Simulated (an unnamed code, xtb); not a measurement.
Relative energy of two structures of C3H9AlO2

Structure a: a singlet given by its coordinates. Structure b: `CO[CH2][Al]([CH3])[OH]`, a singlet. Both are isolated molecules in the gas phase, relaxed with PBE0-D3(BJ)/def2-SVP; the shapes shown needn't be the lowest conformers.

a (Å):

```xyz
15

C    -0.6810   -1.2039   -0.5953
C    -1.1535    1.0241   -1.5950
C    -0.2491    2.0201    1.5042
Al    0.1446    1.8771   -0.3981
O    -0.1964    0.0378   -1.0403
O     1.6205    2.5568   -0.9446
H     0.1618   -1.7605   -0.1621
H    -1.4630   -1.0757    0.1736
H    -1.0977   -1.7730   -1.4425
H    -2.1624    0.8133   -1.2038
H    -1.1489    0.9557   -2.6926
H    -0.5110    3.0536    1.7851
H    -1.0887    1.3764    1.8137
H     0.6298    1.7402    2.1079
H     1.8940    2.5987   -1.8613
```

Close contacts (Å): C1–O5 1.41, C2–Al4 1.96, C2–O5 1.48, C3–Al4 1.95, Al4–O5 1.98, Al4–O6 1.71, C1–H7 1.10, C1–H8 1.10, C1–H9 1.10, C2–H10 1.10, C2–H11 1.10, C3–H12 1.10, C3–H13 1.10, C3–H14 1.10, O6–H15 0.96.

b (Å):

| atom | x (Å) | y (Å) | z (Å) |
| --- | --- | --- | --- |
| C | 0.7842 | 2.0586 | -1.6663 |
| C | -0.3893 | 0.2293 | -2.5158 |
| C | -0.9757 | -2.5310 | -0.4506 |
| Al | -0.9742 | -0.6173 | -0.8089 |
| O | -0.2995 | 1.6403 | -2.4245 |
| O | -1.5780 | 0.4100 | 0.4210 |
| H | 0.7430 | 1.6667 | -0.6250 |
| H | 0.7714 | 3.1574 | -1.6190 |
| H | 1.7528 | 1.7389 | -2.1033 |
| H | 0.5513 | -0.2005 | -2.9249 |
| H | -1.1537 | 0.0138 | -3.2851 |
| H | 0.0401 | -2.9571 | -0.5094 |
| H | -1.5879 | -3.0812 | -1.1853 |
| H | -1.3766 | -2.7485 | 0.5516 |
| H | -1.6512 | 1.3604 | 0.3115 |

Problem. Estimate which is lower in electronic energy at CCSD(T)/def2-SVP + ΔMP2/def2-TZVPP, and by roughly how much.

Solution. The CCSD(T)/def2-SVP + ΔMP2/def2-TZVPP calculation puts structure a lower, by 4.5 kcal/mol.

Level by level:

```json
{"level": "PBE0-D3(BJ)/def2-SVP", "geometry": "PBE0-D3(BJ)/def2-SVP", "E(b) − E(a) (kcal/mol)": "+3.4", "departure from the last row (kcal/mol)": "−1.1", "job, with rough time for the two": "optimisation, 9.3 min"}
{"level": "HF/def2-SVP", "geometry": "PBE0-D3(BJ)/def2-SVP", "E(b) − E(a) (kcal/mol)": "+5.2", "departure from the last row (kcal/mol)": "+0.7", "job, with rough time for the two": "part of the CCSD(T) run"}
{"level": "MP2/def2-SVP", "geometry": "PBE0-D3(BJ)/def2-SVP", "E(b) − E(a) (kcal/mol)": "+6.1", "departure from the last row (kcal/mol)": "+1.6", "job, with rough time for the two": "part of the CCSD(T) run"}
{"level": "CCSD(T)/def2-SVP", "geometry": "PBE0-D3(BJ)/def2-SVP", "E(b) − E(a) (kcal/mol)": "+5.7", "departure from the last row (kcal/mol)": "+1.2", "job, with rough time for the two": "single point"}
{"level": "CCSD(T)/def2-SVP + ΔMP2/def2-TZVPP", "geometry": "PBE0-D3(BJ)/def2-SVP", "E(b) − E(a) (kcal/mol)": "+4.5", "departure from the last row (kcal/mol)": "", "job, with rough time for the two": "single point, 3.1 min"}
```

The levels shown agree on the order. The largest departure from CCSD(T)/def2-SVP + ΔMP2/def2-TZVPP is that of MP2/def2-SVP, 1.6 kcal/mol. Levels run at GFN2-xTB geometries aren't shown. The last row adds to CCSD(T) the change of the MP2 difference between the two basis sets, here −1.2 kcal/mol.

With thermal terms from frequencies at re-optimised GFN2-xTB minima (ideal gas, soft modes damped towards free rotors, one conformer each, 298.15 K, 1 atm): the zero-point term adds −0.5 kcal/mol; ΔH is +4.0 and ΔG +3.9 kcal/mol.

The correlated steps freeze 10 core orbitals. Run with the unnamed code, xtb 6.7.1; the last row on 2 threads of AMD EPYC (Zen 3) on a shared host.

Wall time of the runs with 15 atoms in the input: unnamed code (10 runs), 0.57 s to 6.8 min each. They ran on 2 threads of AMD EPYC (Zen 3). Each time covers all that its run computed. The machines were shared, so the times are rough. The unnamed code was a development build.
